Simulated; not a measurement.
```yaml
crystal:
  periodic: [false, false, false]
  atoms:
    - {symbol: In, position_ang: [1.074082, 0.965575, 1.991917]}
    - {symbol: In, position_ang: [-1.039795, -2.202621, -0.349203]}
    - {symbol: Se, position_ang: [1.406576, -0.670334, -0.363309]}
    - {symbol: Se, position_ang: [-0.038648, 1.401599, -1.860527]}
    - {symbol: Se, position_ang: [-1.402214, 0.505779, 0.581122]}
basis:
  gaussian: {orbitals: def2-TZVP, initial_orbitals: start.molden}
magnetization: {spin_polarized: true, initial_magnetization: 4}
hamiltonian: {xc: {name: wB97X-V}}
scf: {omitted_lower_state_checks: [starts]}
output: {orbitals: {seedname: orbitals}}
```

The file start.molden holds the orbitals of an earlier run on this structure, at another level or in another basis.

```sh
$ dft run in.yaml --threads 4 --pin off --events-out ev --progress --plain --max-ram 4787MiB
```

Q: Does this run fit into the memory that it is given?

A: No. It has 244 basis functions, and the program plans for 6 GiB where 5 GiB are given.

Timing: the wB97X-V/def2-TZVP single point behind this (5 atoms in its input) lasted 2.6 s of wall time on 4 threads of Arm Neoverse V1. The host was shared, and the program was a development build.
